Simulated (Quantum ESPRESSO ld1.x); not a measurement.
Input (ld1.x (Quantum ESPRESSO 7.5)):

```
 &input
    zed=37.0,
    iswitch=1,
    rel=2,
    dft='PW91',
    config='[Kr]',
    rel_dist='energy',
    verbosity='high',
    lsmall=.true.,
    prefix='ld1',
    max_out_wfc=37,
    file_charge='ld1.rho',
 /
```

Command: `OMP_NUM_THREADS=1 ld1.x < ld1.in > ld1.out`

Output (excerpt):

```
     Program LD1 v.7.5 starts

     --------------------------- All-electron run ----------------------------

     dirac relativistic calculation

     atomic number is 37.00
     dft =PW91   lsd =0 sic =0 latt =0  beta=0.20 tr2=1.0E-14
     Exchange-correlation= PW91
                           (   1   4   2   2   0   0   0)
     mesh =2029 r(mesh) = 100.79433 a.u. xmin = -8.00 dx = 0.00800
     1 Ry =  13.60569312 eV, c = 137.03599908

     n l j   nl                  e(Ry)          e(Ha)          e(eV)
     Spin orbit split results
     1 0 0.5 1S 1( 2.00)   -1105.147602557    -552.573801279 -15036.2991360
     2 0 0.5 2S 1( 2.00)    -147.978409293     -73.989204647  -2013.3488257
     2 1 0.5 2P 1( 2.00)    -134.272385529     -67.136192765  -1826.8688724
     2 1 1.5 2P 1( 4.00)    -129.802278094     -64.901139047  -1766.0499624
     3 0 0.5 3S 1( 2.00)     -22.318720257     -11.159360128   -303.6616587
     3 1 0.5 3P 1( 2.00)     -17.407971778      -8.703985889   -236.8475219
     3 1 1.5 3P 1( 4.00)     -16.736266539      -8.368133270   -227.7085066
     4 0 0.5 4S 1( 2.00)      -2.770671811      -1.385335906    -37.6969104
     4 1 0.5 4P 1( 2.00)      -1.639952858      -0.819976429    -22.3126953
     4 1 1.5 4P 1( 4.00)      -1.574386485      -0.787193243    -21.4206194
     3 2 1.5 3D 1( 4.00)      -8.139841410      -4.069920705   -110.7481843
     3 2 2.5 3D 1( 6.00)      -8.025820870      -4.012910435   -109.1968558
     Averaged results
     1 0     1S 1( 2.00)   -1105.147602557    -552.573801279 -15036.2991360
     2 0     2S 1( 2.00)    -147.978409293     -73.989204647  -2013.3488257
     2 1     2P 1( 6.00)    -131.292313906     -65.646156953  -1786.3229324
     3 0     3S 1( 2.00)     -22.318720257     -11.159360128   -303.6616587
     3 1     3P 1( 6.00)     -16.960168285      -8.480084143   -230.7548450
     4 0     4S 1( 2.00)      -2.770671811      -1.385335906    -37.6969104
     4 1     4P 1( 6.00)      -1.596241943      -0.798120971    -21.7179780
     3 2     3D 1(10.00)      -8.071429086      -4.035714543   -109.8173872

     final scf error:  9.8E-15 reached in  38 iterations

     Etot =   -5963.774643 Ry,   -2981.887321 Ha,  -81141.287647 eV

     Ekin =    6133.621332 Ry,    3066.810666 Ha,   83452.169579 eV
     Encl =  -14383.361445 Ry,   -7191.680723 Ha, -195695.601902 eV
     Eh   =    2488.557634 Ry,    1244.278817 Ha,   33858.551480 eV
     Exc  =    -202.592163 Ry,    -101.296082 Ha,   -2756.406805 eV
```

Run on one thread of a shared host, so times are rough (Intel(R) Xeon(R) Processor @ 2.60GHz): 0.66 s of CPU time, 0.69 s wall, 38 iterations on 2029 mesh points.
